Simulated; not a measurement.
The livermorium anion Lv- inside a hard spherical wall (all orbitals vanish at R), configuration held at [Rn] 5f14 6d10 7s2 7p5 and not refilled when levels cross. Method: scalar-relativistic Kohn-Sham, PBEsol, spin-polarised, spherical densities, finite nucleus; open shells are filled with parallel spins first (spin-orbit coupling, left out, can overturn this in heavy ions); Fermi nuclear charge, rms radius 6.12 fm (estimated from 0.836 A^(1/3) + 0.57 fm); computed with a radial shooting solver on a logarithmic mesh with Libxc functionals. Eigenvalues in eV for spin up, with the zero of energy where the potential of the charges vanishes at infinity; a dash marks a level that is unbound or too diffuse for the functional's potential to be trusted. A positive occupied level is held by the wall or, in an anion where self-interaction has pushed it up, behind a barrier. The pressure on the wall is -dE/dV.

| R (bohr) | E (hartree) | kinetic (hartree) | e(6p) | e(6d) | e(7s) | e(7p) | e(7d, empty) | e(6f, empty) | pressure (GPa) |
|---|---|---|---|---|---|---|---|---|---|
| 20 | -51633.8529 | 70685.453 | -88.045 | -20.066 | -15.364 | 0.225 | 2.799 | 3.299 | < 0.0001 |
| 12 | -51633.8518 | 70685.459 | -87.923 | -19.944 | -15.245 | 0.326 | 4.826 | 6.474 | 0.0120 |
| 10 | -51633.8483 | 70685.479 | -87.697 | -19.720 | -15.030 | 0.506 | 5.885 | 8.291 | 0.0794 |
| 6 | -51633.7190 | 70686.082 | -84.573 | -16.672 | -12.255 | 3.153 | 12.600 | 16.740 | 8.40 |
| 5 | -51633.4826 | 70687.088 | -81.651 | -13.888 | -9.811 | 6.076 | 18.525 | 21.881 | 37.3 |
| 4 | -51632.6603 | 70690.591 | -75.584 | -8.286 | -4.713 | 13.353 | 32.085 | 31.234 | 224 |
| 3 | -51628.7028 | 70707.431 | -59.501 | 6.435 | 11.134 | 37.843 | 72.194 | 53.832 | 2240 |
| 2.5 | -51621.0891 | 70738.225 | -40.655 | 25.171 | 35.350 | 74.792 | 125.27 | 81.314 | 9360 |
| 2 | -51596.7395 | 70828.788 | -2.607 | 68.935 | 102.06 | 170.55 | 247.96 | 143.73 | 50400 |
| 1.5 | -51499.0770 | 71159.277 | 102.57 | 203.49 | 330.45 | 464.29 | 589.58 | 322.01 | 404000 |

Run times: 10 timed runs behind this took 0.43 to 0.51 s of wall time each (median 0.45 s), on one thread (processor not recorded).
